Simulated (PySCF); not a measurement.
Point-charge models of `CC([SiH2]OC=O)=C(F)F` against its computed dipole.

Coordinates (GFN2-xTB, Å) and charges (e) from the PBE0/pcSseg-1 density (PySCF):

| atom | x | y | z | Mulliken | IAO | Hirshfeld | ESP-fitted |
| --- | --- | --- | --- | --- | --- | --- | --- |
| C1 | -0.873 | 0.548 | 1.178 | -0.1872 | -0.4147 | -0.1211 | -0.4300 |
| C2 | -0.828 | 0.394 | -0.313 | -0.7226 | -0.3896 | -0.1364 | -0.2346 |
| Si3 | 0.575 | -0.546 | -1.161 | +0.9113 | +0.9921 | +0.4018 | +0.5999 |
| O4 | 1.350 | -1.479 | -0.013 | -0.5641 | -0.5741 | -0.1828 | -0.4413 |
| C5 | 2.159 | -1.036 | 0.918 | +0.4481 | +0.4132 | +0.1882 | +0.6060 |
| O6 | 2.449 | 0.107 | 1.101 | -0.4000 | -0.4413 | -0.2406 | -0.4961 |
| C7 | -1.766 | 0.929 | -1.073 | +0.6512 | +0.5465 | +0.1677 | +0.3807 |
| F8 | -1.801 | 0.845 | -2.405 | -0.2518 | -0.2499 | -0.0663 | -0.1718 |
| F9 | -2.822 | 1.626 | -0.659 | -0.2425 | -0.2439 | -0.0628 | -0.1295 |
| H10 | -1.745 | 1.116 | 1.493 | +0.1279 | +0.1586 | +0.0438 | +0.1483 |
| H11 | 0.027 | 1.055 | 1.521 | +0.1557 | +0.1670 | +0.0422 | +0.1669 |
| H12 | -0.901 | -0.433 | 1.651 | +0.1299 | +0.1519 | +0.0437 | +0.1512 |
| H13 | 1.520 | 0.379 | -1.777 | -0.0692 | -0.1238 | -0.0678 | -0.0740 |
| H14 | 0.101 | -1.626 | -2.012 | -0.0956 | -0.1217 | -0.0724 | -0.1005 |
| H15 | 2.551 | -1.870 | 1.528 | +0.1088 | +0.1297 | +0.0631 | +0.0247 |

Question: Compute μ = Σ q r for each scheme (1 e·Å = 4.803 D) and compare with the dipole of the full density.

Answer: The full density gives (-0.15, -1.55, 0.30) D, 1.58 D in size; dipole vectors point from the negative to the positive end.

```csv
scheme,μx,μy,μz,size (D),share of the full size (%),angle to the full dipole (°)
Mulliken,1.57,-1.84,0.56,2.48,157,45
IAO,0.90,-2.17,-0.18,2.36,149,32
Hirshfeld,-0.21,-1.17,-0.34,1.24,78,27
ESP-fitted,-0.17,-1.54,0.35,1.59,100,2
```

Question: Which set comes closest?

Answer: Length of the difference vector: ESP-fitted 0.05 D, Hirshfeld 0.75 D, IAO 1.31 D, Mulliken 1.77 D. Closest: ESP-fitted. ESP charges are fitted to the potential around the molecule, whose slowest-falling term is the dipole's. The schemes that divide the density aren't constrained to reproduce the dipole.

Question: What is left for the Hirshfeld atoms' own dipoles?

Answer: The Hirshfeld atoms' densities add up to the full density, so μ = Σ q r + Σ (atomic dipoles). The atomic dipoles sum to (-0.15, -1.55, 0.30) − (-0.21, -1.17, -0.34) = (0.06, -0.38, 0.64) D, 0.75 D in size.

Question: With the origin at the mean of the coordinates, (0.000, 0.001, -0.001) Å, which are the largest single terms, by size, of the Hirshfeld dipole along the direction of the full one?

Answer: O4 -1.15, C5 +0.88, C7 -0.76, H15 +0.57, Si3 +0.50 D; all 15 atoms together +1.10 D. The single terms depend on the origin, their sum doesn't.

Question: Give the size of the full dipole in other units.

Answer: 1.58 D = 0.623 au = 0.330 e·Å = 5.28 × 10⁻³⁰ C·m.

One conformer (not necessarily the lowest) at the GFN2-xTB geometry, without solvent, vibrations or thermal averaging.

These values come from a run that also computed NMR shieldings. On Arm Neoverse N1, one thread, on a shared host, this took 46 s of wall time.

Shape of the structure used: `[CH3:1][C:2]([SiH2:3][O:4][CH:5]=[O:6])=[C:7]([F:8])[F:9]`: C1–C2–Si3–O4 17°, C2–Si3–O4–C5 -74°, Si3–O4–C5–O6 1°.
